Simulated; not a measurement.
The titanium ion Ti4+, 18 electrons, occupied as [Ar]. Calculated with a radial shooting solver on a logarithmic mesh with Libxc functionals: scalar-relativistic Kohn-Sham, exchange-only PBE, spin-polarised, spherical densities, finite nucleus; Fermi nuclear charge, rms radius 3.5921 fm.

Unscreened Slater integrals over Kohn-Sham orbitals (hartree). They are taken over the spin-up orbitals.

\begin{tabular}{lr}
integral & value \\ \hline
F0(3p,3p) & 0.87642 \\
F2(3p,3p) & 0.44294 \\
F0(3p,3s) & 0.89821 \\
G1(3p,3s) & 0.59890 \\
F0(3p,2p) & 1.1861 \\
F2(3p,2p) & 0.23586 \\
G0(3p,2p) & 0.093660 \\
G2(3p,2p) & 0.097173 \\
F0(3p,2s) & 1.1646 \\
G1(3p,2s) & 0.071967 \\
F0(3s,3s) & 0.92216 \\
F0(3s,2p) & 1.2229 \\
G1(3s,2p) & 0.10188 \\
F0(3s,2s) & 1.2061 \\
G0(3s,2s) & 0.081523 \\
F0(2p,2p) & 3.1544 \\
F2(2p,2p) & 1.4787 \\
F0(2p,2s) & 2.9313 \\
G1(2p,2s) & 1.7083 \\
F0(2s,2s) & 2.7855 \\
\end{tabular}

Time and hardware: the run behind this took 0.15 s of wall time on one thread (processor not recorded).
